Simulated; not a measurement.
`FCC[SeH]` and `CCF` differ in one atom or group.

PBE0-D4/def2-TZVP geometries, multiplicity 1. Each molecule was computed in one conformer, which needn't be the lowest.

Scalar relativity is left out up to krypton. Spin–orbit coupling is left out; it splits and shifts lone-pair levels of the heavy atoms by tenths of an eV.

| property | `FCC[SeH]` |
| --- | --- |
| size of the dipole moment (B3LYP/def2-TZVPP) / D | 0.83 |
| HOMO energy (ωB97M-V/def2-TZVPP) / eV | -9.11 |
| zero-point energy (PBE0-D4/def2-TZVP) / kJ/mol | 174.9 |
| HOMO–LUMO gap (PBE/def2-TZVPP) / eV | 4.65 |
| HOMO–LUMO gap (B3LYP/def2-TZVPP) / eV | 6.22 |
| HOMO energy (B3LYP/def2-TZVPP) / eV | -6.67 |

Question: What does the change do to each property? (Estimate.)

Answer: the program gave:
```csv
property,`CCF`,shift
size of the dipole moment (B3LYP/def2-TZVPP) / D,1.87,1.04
HOMO energy (ωB97M-V/def2-TZVPP) / eV,-11.77,-2.66
zero-point energy (PBE0-D4/def2-TZVP) / kJ/mol,178.7,3.8
HOMO–LUMO gap (PBE/def2-TZVPP) / eV,8.28,3.63
HOMO–LUMO gap (B3LYP/def2-TZVPP) / eV,10.21,3.99
HOMO energy (B3LYP/def2-TZVPP) / eV,-9.14,-2.47
```

With PBE0 the HOMO falls by 2.45 eV and the LUMO rises by 1.61 eV, so the gap widens by about 4.06 eV. PBE moves the HOMO by -1.92 eV and ωB97M-V by -2.66 eV. The zero-point energy changes by 3.8 kJ/mol with -3 modes. Dipoles are sizes alone; their direction can turn.

Positive LUMOs are unbound, so they and the gaps depend on the basis.

B3LYP here is the variant with VWN-RPA as its local correlation; programs differ in this.

Wall times of runs on species here (8 to 9 atoms): PBE0-D4/def2-TZVPP single point (2 runs), 1.6 to 2.4 s each; B97M-V/def2-TZVPP single point (2 runs), 5.5 to 8 s each; wB97M-V/def2-TZVPP single point (2 runs), 6.5 to 8.5 s each; PBE0-D4/def2-TZVP relaxation (2 runs), 9.5 to 19 s each; PBE0-D4/def2-TZVP vibrational analysis (2 runs), 30 to 99 s each. They ran on 2 to 4 threads (processor not recorded). The program was a development build.
